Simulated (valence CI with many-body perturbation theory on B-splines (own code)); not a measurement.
**Hs⁷⁷⁺: E2, M1 decay**

Method: relativistic CI+MBPT: three valence electrons over a frozen Dirac-Fock core [Ar] 3d10, a basis of 11 s, 11 p, 9 d, 7 f, 5 g, 2 h, 1 i functions for each j, with the one-electron correlation potential Σ1, the two-electron term Σ2, the three-electron term Σ3, Breit, model QED; selected CI, second order for the rest (own B-spline code, finite nucleus).

No measured spectrum was set against this ion. As an estimate, large intervals hold to a few tenths of a per cent, small ones and those within an open d or f shell to about a per cent.

Lines 1 to 11 of 11 in falling wavelength, among levels below 2403.2 eV, chosen from the decays that carry over 1 % of a level's rate. Wavelengths and rates use the calculated energies. Electric multipoles are in the length gauge, E1 and E2 with the static RPA response of the core. Weak lines are less certain than strong ones. Lines between different terms over intervals too small for the method are left out, as are lines whose strength nearly cancels.

Levels are named by their leading jj configuration (3d3/2^4 stands for four electrons in 3d with j = 3/2), which in mixed levels can hold well under half, so a name can repeat and another be missing. Letters in brackets count levels of one name in rising energy.

| λ vac (Å) | Upper | Lower | Type | A (s⁻¹) | Branch % |
| --- | --- | --- | --- | --- | --- |
| 16.80 | (4s 4p3/2 4d5/2) J=9/2 | (4s 4p1/2 4d5/2) J=5/2 [b] | E2 | 3.89e+07 | 1.1 |
| 16.58 | (4s 4p3/2 4d5/2) J=9/2 | (4s 4p1/2 4d5/2) J=7/2 | M1 | 1.86e+09 | 55.1 |
| 16.58 | (4s 4p3/2 4d5/2) J=9/2 | (4s 4p1/2 4d5/2) J=7/2 | E2 | 2.14e+08 | 6.3 |
| 16.31 | (4s 4p3/2 4d5/2) J=9/2 | (4s 4p1/2 4d5/2) J=5/2 [a] | E2 | 4.15e+08 | 12.3 |
| 16.15 | (4s 4p1/2 4p3/2) J=5/2 | (4s 4p1/2^2) J=1/2 | E2 | 5.68e+08 | 1.1 |
| 15.94 | (4s^2 4p3/2) J=3/2 | (4s^2 4p1/2) J=1/2 | M1 | 1.91e+09 | 31.6 |
| 15.94 | (4s^2 4p3/2) J=3/2 | (4s^2 4p1/2) J=1/2 | E2 | 7.32e+08 | 12.1 |
| 9.968 | (4s 4p1/2 4d3/2) J=5/2 | (4s^2 4p1/2) J=1/2 | E2 | 5.67e+09 | 4.4 |
| 9.866 | (4p1/2^2 4d3/2) J=3/2 | (4s 4p1/2^2) J=1/2 | E2 | 9.24e+09 | 2.4 |
| 8.278 | (4s 4p1/2 4f5/2) J=5/2 [b] | (4s 4p1/2^2) J=1/2 | E2 | 1.58e+10 | 1.2 |
| 8.248 | (4s^2 4f5/2) J=5/2 | (4s^2 4p1/2) J=1/2 | E2 | 1.59e+10 | 1.3 |

The calculation behind this took 1.9 min (wall time) on one thread of Arm Neoverse V1. The host was shared with other jobs.
